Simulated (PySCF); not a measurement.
A side-by-side comparison of computed properties.

First species: 2H-pyran-2-one, C₅H₄O₂.
Numbering: `[O:1]=[c:2]1[cH:3][cH:4][cH:5][cH:6][o:7]1` (hydrogens: H8 on C3; H9 on C4; H10 on C5; H11 on C6)

Cartesian coordinates in Å at the PBE0-D3(BJ)/def2-SVP level; atoms count from 1:
```
atom  x, y, z in Å
O1    -1.797   -1.870   -0.051
C2    -0.955   -1.021   -0.048
C3    -1.146    0.418   -0.034
C4    -0.091    1.273   -0.025
C5     1.247    0.768   -0.032
C6     1.407   -0.576   -0.049
O7     0.386   -1.428   -0.058
H8    -2.181    0.760   -0.029
H9    -0.262    2.353   -0.013
H10    2.116    1.425   -0.024
H11    2.374   -1.086   -0.058
```

Second species: C₆H₁₀S.
Cartesian coordinates in Å at the PBE0-D3(BJ)/def2-SVP level; atoms count from 1:
```
atom  x, y, z in Å
S1     2.2008    1.5491   -0.6595
C2     0.6167    0.9657    0.0001
C3    -0.2003    0.1398   -1.0272
C4    -1.4901   -0.1040   -0.2365
C5    -0.8684   -0.4987    1.1338
C6     0.6157   -0.3818    0.7682
C7     0.6635   -1.0731   -0.6117
H8     2.7534    1.8522    0.5348
H9     0.0890    1.8077    0.4773
H10   -0.2982    0.4627   -2.0732
H11   -2.0957   -0.9087   -0.6802
H12   -2.1209    0.7960   -0.1770
H13   -1.1366   -1.5185    1.4488
H14   -1.1551    0.1878    1.9453
H15    1.3555   -0.5901    1.5538
H16    0.2162   -2.0760   -0.7002
H17    1.6660   -1.0559   -1.0572
```

Levels: CAM-B3LYP/def2-SVPD for HOMO energy, LUMO energy, HOMO–LUMO gap and static isotropic polarisability; TDDFT CAM-B3LYP/def2-SVPD for lowest singlet excitation. Geometries: PBE0-D3(BJ)/def2-SVP. All species are isolated and taken at one optimised geometry, non-relativistic unless stated. Electronic properties by PySCF.

Problem. Which has the higher static isotropic polarisability?

Solution. The second: 85.7 au against 64.2 au, a difference of 21.5 au.

Problem. Which has the higher LUMO energy?

Solution. The second: 1.08 eV against -0.83 eV, a difference of 1.91 eV.

Problem. Which has the higher HOMO–LUMO gap?

Solution. The second: 9.14 eV against 7.52 eV, a difference of 1.62 eV.

Problem. Which of the two has the higher HOMO energy, and by how much?

Solution. The second: -8.06 eV against -8.35 eV, a difference of 0.29 eV.

Problem. Which has the higher S1 energy?

Solution. The second: 5.52 eV against 4.61 eV, a difference of 0.91 eV.

On the first: The principal polarisabilities are 38.5, 68.1 and 86.1 au; their mean is the isotropic value. The 10 singlets span 4.61 to 8.11 eV, and their oscillator strengths add up to 0.74.

On the second: No computed singlet falls in the visible range (750 to 380 nm, 1.65 to 3.26 eV); S1 lies 2.26 eV above its blue end. The 6 singlets span 5.52 to 7.85 eV, and their oscillator strengths add up to 0.08.

Cost: of two timed runs behind this (TDDFT CAM-B3LYP/def2-SVPD; inputs of 11 to 17 atoms), the shorter took 68 s of wall time and the longer 70 s, on one thread (processor not recorded).
